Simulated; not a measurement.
Reaction (redistribution): `C[SiH2][O][ZnH]` + `F[SiH2]C[SiH3]` → `C[SiH2]C[SiH2]F` + `[SiH3][O][ZnH]`

Computed with an electronic-structure code on PBE0-D4/def2-TZVP structures; ΔE is electronic, products minus reactants. CBS: MP2 limit from def2 TZ/QZ plus the TZ coupled-cluster correction, frozen cores. DFT in def2-TZVPP. Scalar relativity is left out up to krypton. Each species was taken in one conformer, which may not be the lowest.

| species | ωB97M-V energy (Eh) |
| --- | --- |
| `C[SiH2][O][ZnH]` | -2185.78088 |
| `F[SiH2]C[SiH3]` | -721.18959 |
| `C[SiH2]C[SiH2]F` | -760.51265 |
| `[SiH3][O][ZnH]` | -2146.45697 |

(1) Work out ΔE.

Largest T1 diagnostic among the species: 0.016.

Answers

(1) ΔE = (-760.51265) + (-2146.45697) − (-2185.78088) − (-721.18959) = 0.00085 Eh = +2.2 kJ/mol. CCSD(T)/CBS gives +2.8 kJ/mol.

Wall times of runs on species here: CCSD(T)/def2-TZVPP single point (2 runs), 80 s to 15 min each. They ran on 4 threads of Arm Neoverse V1 or Arm Neoverse V2. Shared hosts; development build.
